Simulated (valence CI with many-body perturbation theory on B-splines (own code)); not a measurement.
**E1 transitions of Hs CIII**

Level of theory: configuration interaction combined with many-body perturbation theory (CI+MBPT): four valence electrons over a frozen Dirac-Fock core [He], radial functions for each j: 11 s, 11 p, 10 d, 8 f, 5 g, 2 h, with the one-electron correlation potential Σ1, the two-electron term Σ2, the three-electron term Σ3, Breit, model QED; selected CI, second order for the rest, scaled by the run's own slope (own B-spline code, finite nucleus).

The last digits are not significant, and no measured levels were compared; by estimate large intervals hold to a few tenths of a per cent, small ones and those within an open d or f shell to about a per cent. Among the levels kept, up to 1400 cm⁻¹ of a level comes from second order outside the variational space, and about a tenth of that is noise between levels of different J, which matters for small intervals.

Lines 51 to 100 of 600 in falling wavelength, among levels below 41026 eV, chosen from the strongest by gf and those to the six lowest levels. Wavelengths and rates use the calculated energies. Electric multipoles are in the length gauge, E1 and E2 with the static RPA response of the core. Weak lines are less certain than strong ones. Lines between different terms over intervals too small for the method are left out, as are lines whose strength nearly cancels. The highest levels of a list are the least certain.

Levels are named by their leading jj configuration (3d3/2^4 stands for four electrons in 3d with j = 3/2), which in mixed levels can hold well under half, so a name can repeat and another be missing. Letters in brackets count levels of one name in rising energy.

| λ vac (nm) | Upper | Lower | A (s⁻¹) | S (a.u.) |
| --- | --- | --- | --- | --- |
| 1.765 | (2s 2p1/2 2p3/2 3d5/2) J=2 [b] | (2s 2p1/2 2p3/2 3p3/2) J=3 [b] | 2.70e+11 | 3.67e-03 |
| 1.755 | (2s 2p1/2 2p3/2 3d5/2) J=2 [a] | (2s 2p1/2 2p3/2 3p3/2) J=1 [a] | 7.43e+11 | 9.92e-03 |
| 1.749 | (2s 2p1/2^2 2p3/2) J=1 | (2s^2 2p1/2 2p3/2) J=1 | 2.48e+10 | 1.96e-04 |
| 1.739 | (2s 2p1/2 2p3/2 3d5/2) J=1 [b] | (2s 2p1/2 2p3/2 3p3/2) J=1 [b] | 9.17e+11 | 7.15e-03 |
| 1.728 | (2s 2p1/2 2p3/2 3d5/2) J=2 [c] | (2s 2p1/2 2p3/2 3p3/2) J=2 [c] | 2.11e+11 | 2.68e-03 |
| 1.726 | (2s^2 2p3/2 3d5/2) J=2 | (2s^2 2p3/2 3p3/2) J=1 | 8.88e+11 | 1.13e-02 |
| 1.726 | (2s 2p1/2 2p3/2 3d5/2) J=3 [d] | (2s 2p1/2 2p3/2 3p3/2) J=3 [c] | 1.53e+11 | 2.71e-03 |
| 1.724 | (2s 2p1/2 2p3/2 3d5/2) J=2 [b] | (2s 2p1/2 2p3/2 3p3/2) J=2 [b] | 5.32e+11 | 6.72e-03 |
| 1.724 | (2p1/2^2 2p3/2 3p3/2) J=2 | (2s 2p1/2 2p3/2 3p3/2) J=2 [a] | 1.94e+11 | 2.46e-03 |
| 1.695 | (2s 2p1/2 2p3/2 3d5/2) J=4 [b] | (2s 2p1/2 2p3/2 3p3/2) J=4 | 3.44e+11 | 7.44e-03 |
| 1.692 | (2s 2p1/2 2p3/2 3d5/2) J=3 [a] | (2s 2p1/2 2p3/2 3p3/2) J=3 [a] | 2.99e+11 | 5.00e-03 |
| 1.671 | (2s^2 2p3/2 3d5/2) J=3 | (2s^2 2p3/2 3p3/2) J=3 | 3.00e+11 | 4.84e-03 |
| 1.669 | (2p1/2^2 2p3/2 3p3/2) J=0 | (2s 2p1/2 2p3/2 3p3/2) J=1 [b] | 1.06e+12 | 2.44e-03 |
| 1.669 | (2s 2p1/2 2p3/2 3d5/2) J=1 [a] | (2s 2p1/2 2p3/2 3p3/2) J=1 [a] | 6.69e+11 | 4.60e-03 |
| 1.618 | (2s^2 2p3/2 3d5/2) J=1 | (2s^2 2p3/2 3p3/2) J=1 | 7.80e+11 | 4.90e-03 |
| 1.076 | (2s^2 2p1/2 4d3/2) J=1 | (2s^2 2p1/2 4p1/2) J=0 | 1.25e+13 | 2.31e-02 |
| 1.061 | (2s 2p1/2^2 4d3/2) J=1 | (2s 2p1/2^2 4p1/2) J=1 | 6.59e+12 | 1.17e-02 |
| 1.060 | (2s 2p1/2^2 4d3/2) J=2 | (2s 2p1/2^2 4p1/2) J=1 | 1.95e+13 | 5.75e-02 |
| 1.059 | (2s 2p1/2^2 4d3/2) J=1 | (2s 2p1/2^2 4p1/2) J=0 | 1.31e+13 | 2.31e-02 |
| 1.057 | (2s^2 2p1/2 4d3/2) J=2 | (2s^2 2p1/2 4p1/2) J=1 | 1.97e+13 | 5.75e-02 |
| 1.054 | (2s 2p1/2^2 4p3/2) J=1 | (2s 2p1/2^2 4s) J=0 | 1.49e+13 | 2.59e-02 |
| 1.047 | (2s^2 2p1/2 4d3/2) J=1 | (2s^2 2p1/2 4p1/2) J=1 | 6.89e+12 | 1.17e-02 |
| 1.042 | (2s 2p1/2^2 4p3/2) J=2 | (2s 2p1/2^2 4s) J=1 | 1.80e+13 | 5.02e-02 |
| 1.041 | (2s^2 2p1/2 4p3/2) J=1 | (2s^2 2p1/2 4s) J=1 | 7.78e+12 | 1.30e-02 |
| 1.040 | (2s^2 2p1/2 4p3/2) J=2 | (2s^2 2p1/2 4s) J=1 | 2.32e+13 | 6.44e-02 |
| 1.039 | (2s^2 2p1/2 4p3/2) J=1 | (2s^2 2p1/2 4s) J=0 | 1.56e+13 | 2.59e-02 |
| 1.037 | (2s 2p1/2^2 4p3/2) J=1 | (2s 2p1/2^2 4s) J=1 | 6.10e+12 | 1.01e-02 |
| 1.030 | (2s 2p1/2^2 4p3/2) J=2 | (2s 2p1/2 2p3/2 3s) J=1 [a] | 5.21e+12 | 1.41e-02 |
| 1.026 | (2s 2p1/2^2 4p3/2) J=1 | (2s 2p1/2 2p3/2 3s) J=1 [a] | 1.78e+12 | 2.85e-03 |
| 0.4554 | (2s 2p1/2 2p3/2 3d3/2) J=2 [a] | (2s 2p1/2 2p3/2 3p1/2) J=2 [b] | 2.84e+12 | 6.63e-04 |
| 0.4509 | (2s 2p1/2 2p3/2 3p3/2) J=3 [b] | (2s 2p1/2 2p3/2 3s) J=2 [c] | 6.55e+12 | 2.07e-03 |
| 0.4495 | (2s 2p1/2 2p3/2 3p3/2) J=1 [b] | (2s 2p1/2 2p3/2 3s) J=2 [c] | 9.11e+12 | 1.22e-03 |
| 0.4492 | (2s 2p1/2 2p3/2 3d3/2) J=1 [c] | (2s 2p1/2 2p3/2 3p1/2) J=1 [c] | 9.72e+12 | 1.30e-03 |
| 0.4475 | (2s 2p1/2 2p3/2 3d3/2) J=3 [b] | (2s 2p1/2 2p3/2 3p1/2) J=2 [b] | 3.13e+13 | 9.70e-03 |
| 0.4472 | (2s^2 2p1/2 3d3/2) J=1 | (2s^2 2p1/2 3p1/2) J=0 | 3.94e+13 | 5.22e-03 |
| 0.4468 | (2s 2p1/2 2p3/2 3d3/2) J=2 [d] | (2s 2p1/2 2p3/2 3p1/2) J=1 [c] | 4.09e+13 | 9.01e-03 |
| 0.4467 | (2s 2p1/2 2p3/2 3d3/2) J=1 [d] | (2s 2p1/2 2p3/2 3p1/2) J=1 [c] | 2.90e+13 | 3.83e-03 |
| 0.4456 | (2s 2p1/2 2p3/2 3d3/2) J=2 [b] | (2s 2p1/2 2p3/2 3p1/2) J=2 [b] | 3.77e+13 | 8.23e-03 |
| 0.4446 | (2s 2p1/2 2p3/2 3d3/2) J=0 [b] | (2s 2p1/2 2p3/2 3p1/2) J=1 [c] | 3.91e+13 | 1.70e-03 |
| 0.4426 | (2s 2p1/2 2p3/2 3d3/2) J=1 [b] | (2s 2p1/2 2p3/2 3p1/2) J=2 [b] | 4.65e+13 | 5.96e-03 |
| 0.4377 | (2s^2 2p3/2 3d3/2) J=2 | (2s^2 2p3/2 3p1/2) J=1 | 3.14e+13 | 6.50e-03 |
| 0.4376 | (2s 2p1/2^2 3d3/2) J=1 | (2s 2p1/2^2 3p1/2) J=0 | 4.35e+13 | 5.40e-03 |
| 0.4374 | (2s 2p1/2 2p3/2 3p3/2) J=2 [a] | (2s 2p1/2 2p3/2 3s) J=2 [b] | 2.26e+13 | 4.67e-03 |
| 0.4374 | (2s 2p1/2^2 3p3/2) J=1 | (2s 2p1/2^2 3s) J=0 | 5.89e+13 | 7.30e-03 |
| 0.4374 | (2s^2 2p3/2 3d3/2) J=2 | (2s^2 2p3/2 3p1/2) J=2 | 3.12e+13 | 6.44e-03 |
| 0.4374 | (2p1/2^2 2p3/2 3d3/2) J=2 | (2p1/2^2 2p3/2 3p1/2) J=1 | 3.27e+13 | 6.76e-03 |
| 0.4373 | (2s 2p1/2 2p3/2 3d3/2) J=3 [a] | (2s 2p1/2 2p3/2 3p1/2) J=3 | 6.96e+12 | 2.01e-03 |
| 0.4372 | (2s 2p1/2 2p3/2 3p3/2) J=1 [a] | (2s 2p1/2^2 4s) J=1 | 1.51e+13 | 1.87e-03 |
| 0.4369 | (2p1/2^2 2p3/2 3d3/2) J=2 | (2p1/2^2 2p3/2 3p1/2) J=2 | 3.24e+13 | 6.68e-03 |
| 0.4368 | (2p1/2^2 2p3/2 3p3/2) J=1 | (2p1/2^2 2p3/2 3s) J=1 | 6.85e+13 | 8.45e-03 |

Time and hardware: a run of the calculation behind this needed 1.7 min (wall time) on one thread of Arm Neoverse V2. The host was shared, so the time is rough.
